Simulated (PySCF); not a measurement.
Intended: C3H2F3 (SMILES F/C=C/[C](F)F), doublet (typed; the unrestricted solution is spin-contaminated), at a GFN2-xTB geometry, PySCF with HF/6-31G, IEF-PCM(water).

The PySCF input:
```python
from pyscf import gto, scf, solvent

mol = gto.M(
    atom='''
F     2.637444   -0.202212    0.179389
C     1.421884    0.319453    0.005731
C     0.315763   -0.484001    0.119108
C    -0.969483   -0.051154   -0.039295
F    -2.033512   -0.833290    0.071734
F    -1.324679    1.196850   -0.322671
H     1.427290    1.372722   -0.217639
H     0.450451   -1.530642    0.348319
''',
    basis='6-31g',
    charge=0,
    spin=1,
    verbose=4,
)

mf = scf.UHF(mol)
mf = mf.PCM()
mf.with_solvent.method = 'IEF-PCM'
mf.with_solvent.eps = 1.78
mf.kernel()
```

What the program printed (banner, timings and long lists left out):

```
PySCF version 2.14.0

[INPUT] verbose = 4
[INPUT] num. atoms = 8
[INPUT] num. electrons = 47
[INPUT] charge = 0
[INPUT] spin (= nelec alpha-beta = 2S) = 1
[INPUT] symmetry False subgroup None
[INPUT] Mole.unit = angstrom
[INPUT] Symbol           X                Y                Z      unit          X                Y                Z       unit  Magmom
[INPUT]  1 F      2.637444000000  -0.202212000000   0.179389000000 AA    4.984046828877  -0.382125299101   0.338996079760 Bohr   0.0
[INPUT]  2 C      1.421884000000   0.319453000000   0.005731000000 AA    2.686971340901   0.603678679671   0.010830020420 Bohr   0.0
[INPUT]  3 C      0.315763000000  -0.484001000000   0.119108000000 AA    0.596705590271  -0.914629334016   0.225081499245 Bohr   0.0
[INPUT]  4 C     -0.969483000000  -0.051154000000  -0.039295000000 AA   -1.832057352422  -0.096667050176  -0.074256788065 Bohr   0.0
[INPUT]  5 F     -2.033512000000  -0.833290000000   0.071734000000 AA   -3.842780751017  -1.574689882339   0.135557613820 Bohr   0.0
[INPUT]  6 F     -1.324679000000   1.196850000000  -0.322671000000 AA   -2.503280512963   2.261718712186  -0.609759818340 Bohr   0.0
[INPUT]  7 H      1.427290000000   1.372722000000  -0.217639000000 AA    2.697187200330   2.594068625165  -0.411278104024 Bohr   0.0
[INPUT]  8 H      0.450451000000  -1.530642000000   0.348319000000 AA    0.851229022536  -2.892494174757   0.658227513982 Bohr   0.0

nuclear repulsion = 222.852900924092
number of shells = 34
number of NR pGTOs = 140
number of NR cGTOs = 58
basis = 6-31g
ecp = {}

******** <class 'pyscf.solvent._attach_solvent.PCMUHF'> ********
method = PCMUHF
initial guess = minao
damping factor = 0
level_shift factor = 0
DIIS = <class 'pyscf.scf.diis.CDIIS'>
diis_start_cycle = 1
diis_space = 8
diis_damp = 0
SCF conv_tol = 1e-09
SCF conv_tol_grad = None
SCF max_cycles = 50
direct_scf = True
direct_scf_tol = 1e-13
number electrons alpha = 24  beta = 23
******** <class 'pyscf.solvent.pcm.PCM'> (In testing) ********

WARN: PCM is an experimental feature. It is still in testing.
Features and APIs may be changed in the future.

lebedev_order = 29 (302 grids per sphere)
eps = 1.78
frozen = False
Set gradient conv threshold to 3.16228e-05
PCM E_diel = -0.000221645803748189
Solvent Energy = -0.000221645803748189
init E= -414.078436700356

PCM E_diel = -0.0044464271255929
Solvent Energy = -0.0044464271255929
cycle= 1 E= -412.705759003522  delta_E= 1.37  |g|= 0.537  |ddm|= 1.97
PCM E_diel = -0.00206225173220496
Solvent Energy = -0.00206225173220496
cycle= 2 E= -412.835437732014  delta_E= -0.13  |g|= 0.316  |ddm|= 0.757
PCM E_diel = -0.00270729089717491
Solvent Energy = -0.00270729089717491
cycle= 3 E= -412.87555505839  delta_E= -0.0401  |g|= 0.067  |ddm|= 0.291
PCM E_diel = -0.00268192834103849
Solvent Energy = -0.00268192834103849
cycle= 4 E= -412.882282352698  delta_E= -0.00673  |g|= 0.0372  |ddm|= 0.11
PCM E_diel = -0.00273005404421575
Solvent Energy = -0.00273005404421575
cycle= 5 E= -412.885847829063  delta_E= -0.00357  |g|= 0.0222  |ddm|= 0.0939
PCM E_diel = -0.00277091702743869
Solvent Energy = -0.00277091702743869
cycle= 6 E= -412.887557725297  delta_E= -0.00171  |g|= 0.00714  |ddm|= 0.0997
PCM E_diel = -0.00278556589658766
Solvent Energy = -0.00278556589658766
cycle= 7 E= -412.887653854038  delta_E= -9.61e-05  |g|= 0.00306  |ddm|= 0.0198
PCM E_diel = -0.00278866334881246
Solvent Energy = -0.00278866334881246
cycle= 8 E= -412.88767289333  delta_E= -1.9e-05  |g|= 0.00108  |ddm|= 0.00877
PCM E_diel = -0.00279080390161303
Solvent Energy = -0.00279080390161303
cycle= 9 E= -412.887675579546  delta_E= -2.69e-06  |g|= 0.000462  |ddm|= 0.00339
PCM E_diel = -0.00279078920950008
Solvent Energy = -0.00279078920950008
cycle= 10 E= -412.887675920397  delta_E= -3.41e-07  |g|= 0.000259  |ddm|= 0.000921
PCM E_diel = -0.00279081723998732
Solvent Energy = -0.00279081723998732
cycle= 11 E= -412.887676058168  delta_E= -1.38e-07  |g|= 9.21e-05  |ddm|= 0.000793
PCM E_diel = -0.00279091771581635
Solvent Energy = -0.00279091771581635
cycle= 12 E= -412.887676078879  delta_E= -2.07e-08  |g|= 3.74e-05  |ddm|= 0.000334
PCM E_diel = -0.00279090426679603
Solvent Energy = -0.00279090426679603
cycle= 13 E= -412.887676081154  delta_E= -2.28e-09  |g|= 2.17e-05  |ddm|= 8.33e-05
PCM E_diel = -0.00279098185369288
Solvent Energy = -0.00279098185369288
cycle= 14 E= -412.887676082064  delta_E= -9.1e-10  |g|= 7.3e-06  |ddm|= 6.71e-05
PCM E_diel = -0.0027909863321029
Solvent Energy = -0.0027909863321029
Extra cycle  E= -412.887676082131  delta_E= -6.7e-11  |g|= 4.61e-06  |ddm|= 1.01e-05
converged SCF energy = -412.887676082131  <S^2> = 0.96931963  2S+1 = 2.2084561
```

Q: Why isn't this the intended calculation, and what should change?

A: The optical dielectric constant of water was typed for the static one. The run ends without an error, but with the wrong result: -412.88768 Eh against -412.89279 Eh for the correct input (3.21 kcal/mol). Mend: 78.3553.
```diff
 mf.with_solvent.method = 'IEF-PCM'
-mf.with_solvent.eps = 1.78
+mf.with_solvent.eps = 78.3553
 mf.kernel()
```
